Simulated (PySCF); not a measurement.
**Structure revision by computed shifts**

A compound C$_{3}$H$_{6}$Cl$_{2}$OSi gives the data below (simulated from a calculation) and was assigned the structure `C=C(C)O[SiH](Cl)Cl`.

13C{1H} NMR (computed): δ 242.8 (CH), 87.0 (C), 36.7 (CH3).

1H NMR (500 MHz, computed): δ 12.25 (t, 1H), 4.54 (d, 2H), 2.41 (s, 3H).

- PBE0/pcSseg-1 with gauge-including orbitals
- coordinates at the GFN2-xTB level
- code: PySCF 2.14
- no relativistic terms, gas phase, single conformer, one averaged value for each set of equivalent atoms

Scale: 1H (σref 31.72), 13C (σref 186.93) vs TMS (reference shieldings calculated alike).

Question: Compare with the shifts computed for the proposed structure, pairing carbons in order of shift.

Answer: Structure with atom numbers: `[CH2:1]=[C:2]([CH3:3])[O:4][SiH:5]([Cl:6])[Cl:7]`. Hydrogens are named by the atom that carries them.

```
atom  computed for proposal  given list  difference
  C2                  163.1       242.8       -79.7
  C1                   96.7        87.0        +9.7
  C3                   24.8        36.7       -11.9
```

The rms difference is 46.9 ppm and the largest -79.7 ppm at C2 (alkene carbon bearing oxygen). The carbon types in order of shift don't match either: C, CH2, CH3 for the proposal against CH, C, CH3 in the data. The proposal doesn't fit.

Question: Which isomer fits?

Answer: `CC(Cl)(Cl)[SiH2]C=O`.

1. Carbon types of the structure: 1 × C, 1 × CH, 1 × CH3, leaving 2 H on heteroatoms.
2. δC 242.8: carbonyl carbon.
3. δC 87.0: fully substituted sp3 carbon bonded to 2 Cl and Si; 2 electronegative neighbours deshield it.
4. δC 36.7: methyl carbon; aliphatic region, no heteroatom directly attached.
5. δH 12.25: hydrogen on a carbonyl carbon.

The data come from this structure; uniqueness wasn't tested.

Carbons that carry Cl, above all several Cl atoms, come out too deshielded, partly because spin–orbit coupling is missing. Shifts are as computed. Against solution values, carbons near 30 ppm lie about +3 ppm off and those near 130 ppm about +5 ppm; carbons on Cl a further +6 ppm. Of 1211 compounds with measured shifts, 218 miss one by over three times the rms of a fit or turn the order of signals round; such compounds aren't used in these exercises. Multiplicities follow the n + 1 count of equivalent neighbours, as no J values were calculated; m marks all less simple cases, F and P coupling included.

Time and hardware: of two timed runs behind this (PBE0/pcSseg-1 NMR shielding; inputs of 13 atoms), the shorter took 31 s of wall time and the longer 42 s, on one thread of Arm Neoverse N1 or Arm Neoverse V1. The hosts were shared, so the times are rough.
